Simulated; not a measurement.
The numbers below are computed, except where a source is named.
Task: Level of theory: scalar-relativistic Kohn-Sham, LDA (Slater exchange, Perdew-Wang correlation), spin-polarised, spherical densities, finite nucleus; open shells are filled with parallel spins first (spin-orbit coupling, left out, can overturn this in heavy ions); Fermi nuclear charge, rms radius of each element as measured or else 0.836 A^(1/3) + 0.57 fm (a radial shooting solver on a logarithmic mesh with Libxc functionals). Response by self-consistent Sternheimer equations with the Hartree and adiabatic LDA kernel, the relativistic mass of each level held fixed and spin-orbit coupling left out. For heavy and open-shell atoms this level of theory can miss by tens of per cent. Estimate the static dipole polarisabilities of Rn ([Rn]) and B ([He] 2s2 2p1) and the C6 coefficients of the three pairs.

Result: alpha = 35.63 and 23.96 bohr^3; C6 = 440.4 (Rn-Rn), 220.1 (Rn-B), 117.7 (B-B) hartree bohr^6.

Timing: of two timed runs behind this, the shorter needed 0.17 s of wall time and the longer 3.2 s, on one thread (processor not recorded).
